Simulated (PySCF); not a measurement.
PySCF input file for Al(OH)3(NH3) (AlH₆NO₃), SMILES N.[OH][Al]([OH])[OH] (of its parts, which are bonded in the computed structure), neutral, multiplicity 1, PBE0/pcSseg-1. The structure is a stationary point at B3LYP-D3(BJ)/def2-SVP. The structure was generated by enumeration; whether it is a known compound was not checked. Other conformers were not sampled.

```python
import numpy as np
from pyscf import gto, scf, dft
from pyscf.prop.nmr import rks as nmr

mol = gto.M(
    atom='''
    Al    0.00000000    0.00000001    0.24351954
    O    -0.53268379    1.62733288    0.51191016
    H    -1.25245463    1.82075673    1.11811559
    O     1.67565350   -0.35234873    0.51191018
    H     2.20304888    0.17427920    1.11811560
    O    -1.14296970   -1.27498413    0.51191022
    H    -0.95059424   -1.99503586    1.11811566
    N    -0.00000001   -0.00000004   -1.77690161
    H     0.94246553   -0.19152194   -2.12254472
    H    -0.30536995    0.91196002   -2.12254473
    H    -0.63709562   -0.72043819   -2.12254469
    ''',
    basis='pcSseg-1',
    charge=0,
    spin=0,
    max_memory=1600,
    verbose=3,
)
mf = dft.RKS(mol, xc='pbe0')
mf.grids.level = 3
mf.conv_tol = 1e-10
mf.max_cycle = 100
mf.kernel()
n = nmr.NMR(mf)
n.verbose = 2
n.max_cycle_cphf = 60
sigma = n.kernel()
print('atom   isotropic/ppm   span/ppm')
for i, s in enumerate(sigma):
    w = np.linalg.eigvalsh((s + s.T) / 2)
    print(f'{mol.atom_symbol(i):2s}{i + 1:3d} {w.mean():14.3f} {w[2] - w[0]:11.3f}')
```

Program output:

```
converged SCF energy = -526.220897494652
atom   isotropic/ppm   span/ppm
Al  1        485.525      85.754
O   2        321.203      55.483
H   3         30.852      22.328
O   4        321.205      55.482
H   5         30.852      22.328
O   6        321.202      55.484
H   7         30.852      22.328
N   8        232.627       2.073
H   9         29.271      16.118
H  10         29.271      16.118
H  11         29.271      16.118
```

The run converged.
